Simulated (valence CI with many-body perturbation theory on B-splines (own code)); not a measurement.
# E1 transitions of Lv103+

Level of theory: relativistic CI+MBPT: three valence electrons over a frozen Dirac-Fock core [Ne], a basis of 11 s, 11 p, 9 d, 7 f, 5 g, 2 h, 1 i functions for each j, with the one-electron correlation potential Σ1 (screened to all orders), the two-electron term Σ2, the three-electron term Σ3, Breit, model QED; selected single and double excitations, second order for the rest (own B-spline code, finite nucleus).

The last digits are not significant, and no measured levels were compared; by estimate large intervals hold to a few tenths of a per cent, small ones and those within an open d or f shell to about a per cent. The start configuration was taken from a lighter ion of the sequence.

Lines 51 to 100 of 264 in falling wavelength, among levels below 9517.8 eV, chosen from the strongest by gf and those to the six lowest levels. Wavelengths and rates use the calculated energies. Electric multipoles are in the length gauge, E1 and E2 with the static RPA response of the core. Weak lines are less certain than strong ones. Lines between different terms over intervals too small for the method are left out, as are lines whose strength nearly cancels. The highest levels of a list are the least certain.

Levels are named by their leading jj configuration (3d3/2^4 stands for four electrons in 3d with j = 3/2), which in mixed levels can hold well under half, so a name can repeat and another be missing. Letters in brackets count levels of one name in rising energy.

```csv
λ vac (Å),Upper,Lower,A (s⁻¹),log gf,Branch %
12.19,(3p1/2 3p3/2 3d5/2) J=3/2 [a],(3p1/2 3p3/2^2) J=3/2,2.04e+12,-0.74,1.4
12.15,(3s 3d3/2 3d5/2) J=1/2,(3s 3p3/2 3d3/2) J=1/2 [c],3.31e+12,-0.83,0.9
12.12,(3s 3d3/2 3d5/2) J=5/2 [b],(3s 3p3/2 3d3/2) J=3/2 [b],2.07e+12,-0.56,0.6
12.07,(3s 3d3/2 3d5/2) J=5/2 [a],(3s 3p3/2 3d3/2) J=5/2 [a],4.67e+11,-1.21,0.2
12.07,(3p1/2 3d3/2 3d5/2) J=5/2,(3p1/2 3p3/2 3d3/2) J=3/2 [a],2.06e+12,-0.57,18.1
12.05,(3s 3p3/2 3d5/2) J=1/2,(3s 3p3/2^2) J=1/2,4.14e+12,-0.74,48.2
12.02,(3p1/2 3d3/2 3d5/2) J=9/2,(3p1/2 3p3/2 3d3/2) J=7/2,3.57e+12,-0.11,87.6
12.00,(3p1/2 3d3/2 3d5/2) J=3/2,(3p1/2 3p3/2 3d3/2) J=1/2 [a],1.34e+12,-0.94,18.2
11.99,(3p1/2^2 3d3/2) J=3/2,(3s^2 3p3/2) J=3/2,2.06e+08,-4.75,0.0
11.99,(3p1/2 3p3/2 3d5/2) J=3/2 [b],(3s 3p3/2 3d3/2) J=1/2 [b],1.14e+12,-1.01,0.7
11.99,(3s 3p3/2 3d5/2) J=5/2 [a],(3s 3p3/2^2) J=5/2,2.97e+12,-0.42,6.7
11.99,(3p1/2 3p3/2 3d5/2) J=1/2,(3s 3p3/2 3d3/2) J=1/2 [a],2.72e+12,-0.93,4.6
11.96,(3s 3d3/2 3d5/2) J=7/2 [a],(3s 3p3/2 3d3/2) J=5/2 [a],4.23e+12,-0.14,1.7
11.96,(3s 3p1/2 3d5/2) J=5/2 [b],(3s 3p1/2 3p3/2) J=3/2 [b],2.54e+12,-0.49,61.4
11.95,(3p1/2 3p3/2 3d5/2) J=5/2 [a],(3p1/2 3p3/2^2) J=5/2,2.14e+12,-0.56,2.2
11.94,(3p1/2 3d3/2 3d5/2) J=7/2,(3p1/2 3p3/2 3d3/2) J=5/2 [a],2.61e+12,-0.35,52.8
11.94,(3s 3d3/2 3d5/2) J=3/2 [b],(3s 3p3/2 3d3/2) J=3/2 [b],1.93e+12,-0.78,0.5
11.93,(3p1/2 3d3/2 3d5/2) J=3/2,(3p1/2 3p3/2 3d3/2) J=3/2 [a],2.24e+12,-0.72,30.5
11.93,(3s 3p3/2 3d5/2) J=5/2 [b],(3s 3p3/2^2) J=3/2,6.40e+12,-0.09,2.4
11.92,(3p1/2 3d3/2 3d5/2) J=1/2,(3p1/2 3p3/2 3d3/2) J=1/2 [a],3.32e+12,-0.85,69.5
11.92,(3s 3p1/2 3d5/2) J=3/2,(3s 3p1/2 3p3/2) J=3/2 [b],7.32e+11,-1.21,9.9
11.90,(3s 3d3/2 3d5/2) J=5/2 [a],(3s 3p3/2 3d3/2) J=3/2 [a],3.31e+12,-0.38,1.6
11.88,(3p1/2 3p3/2 3d5/2) J=3/2 [b],(3s 3p3/2 3d3/2) J=1/2 [a],1.97e+12,-0.78,1.3
11.88,(3p1/2^2 3d5/2) J=5/2,(3p1/2^2 3p3/2) J=3/2,2.51e+12,-0.50,60.9
11.88,(3p1/2 3d3/2 3d5/2) J=5/2,(3p1/2 3p3/2 3d3/2) J=5/2 [a],1.46e+12,-0.73,12.7
11.87,(3s^2 3d5/2) J=5/2,(3s^2 3p3/2) J=3/2,4.15e+12,-0.28,99.9
11.86,(3s 3p1/2 3d5/2) J=7/2,(3s 3p1/2 3p3/2) J=5/2,3.66e+12,-0.21,98.7
11.85,(3p1/2 3p3/2 3d5/2) J=5/2 [b],(3p1/2 3p3/2^2) J=3/2,5.61e+12,-0.15,3.1
11.84,(3s 3p3/2 3d5/2) J=7/2 [a],(3s 3p3/2^2) J=5/2,4.95e+12,-0.08,53.7
11.83,(3s 3p3/2 3d5/2) J=3/2 [b],(3s 3p3/2^2) J=1/2,3.25e+12,-0.56,1.1
11.81,(3s 3p1/2 3d5/2) J=5/2 [a],(3s 3p1/2 3p3/2) J=3/2 [a],3.90e+12,-0.31,95.2
11.80,(3s 3d3/2 3d5/2) J=3/2 [a],(3s 3p3/2 3d3/2) J=1/2 [b],2.07e+12,-0.76,1.1
11.76,(3p1/2 3p3/2 3d5/2) J=7/2 [b],(3p1/2 3p3/2^2) J=5/2,4.77e+12,-0.10,5.8
11.75,(3s 3d3/2 3d5/2) J=3/2 [a],(3s 3p3/2 3d3/2) J=3/2 [a],9.48e+11,-1.11,0.5
11.69,(3s 3d3/2 3d5/2) J=3/2 [a],(3s 3p3/2 3d3/2) J=1/2 [a],1.01e+12,-1.08,0.5
11.63,(3s 3p1/2 3d5/2) J=5/2 [b],(3s 3p1/2 3p3/2) J=5/2,6.90e+11,-1.08,16.7
11.63,(3s 3d3/2 3d5/2) J=9/2,(3s 3p3/2 3d3/2) J=7/2,3.76e+12,-0.12,1.2
11.59,(3s 3p1/2 3d5/2) J=3/2,(3s 3p1/2 3p3/2) J=5/2,7.22e+10,-2.24,1.0
11.52,(3s 3d3/2 3d5/2) J=5/2 [b],(3s 3p3/2 3d3/2) J=5/2 [a],5.39e+11,-1.19,0.2
11.51,(3p1/2^2 3d5/2) J=5/2,(3s 3p1/2 3d3/2) J=3/2 [a],5.27e+11,-1.20,12.8
11.48,(3s 3d3/2 3d5/2) J=7/2 [b],(3s 3p3/2 3d3/2) J=7/2,6.11e+11,-1.02,0.2
11.44,(3s 3p3/2 3d5/2) J=7/2 [b],(3s 3p3/2^2) J=5/2,1.70e+12,-0.57,0.6
11.28,(3s 3p1/2 3d5/2) J=5/2 [b],(3s 3p1/2 3p3/2) J=3/2 [a],5.14e+09,-3.23,0.1
11.24,(3s 3p1/2 3d5/2) J=3/2,(3s 3p1/2 3p3/2) J=3/2 [a],2.76e+11,-1.68,3.7
3.654,(3s^2 3p3/2) J=3/2,(3s 3p1/2^2) J=1/2,1.94e+11,-2.81,44.3
3.109,(3s 3p1/2 3p3/2) J=3/2 [a],(3s^2 3p1/2) J=1/2,2.75e+12,-1.80,92.8
3.107,(3s 3p3/2 3d3/2) J=5/2 [a],(3s^2 3d3/2) J=3/2,1.83e+13,-0.80,5.1
3.100,(3p1/2 3p3/2 3d5/2) J=7/2 [a],(3s 3p1/2 3d5/2) J=5/2 [b],1.25e+13,-0.84,7.1
3.100,(3s 3p3/2 3d5/2) J=5/2 [a],(3s^2 3d5/2) J=5/2,3.92e+13,-0.47,88.6
3.092,(3s 3p3/2^2) J=5/2,(3s^2 3p3/2) J=3/2,7.44e+13,-0.19,98.9
```

Task: How does gf follow from A for the line at 11.86 Å?

Result: gf = 1.4992 × (2J+1)_upper × A / σ², with σ = 8433617 cm⁻¹ and 2J+1 = 8: gf = 0.617.

The run behind this needed 1.8 min on one thread of Intel Xeon at 2.6 GHz (Ice Lake). The host was shared with other jobs.
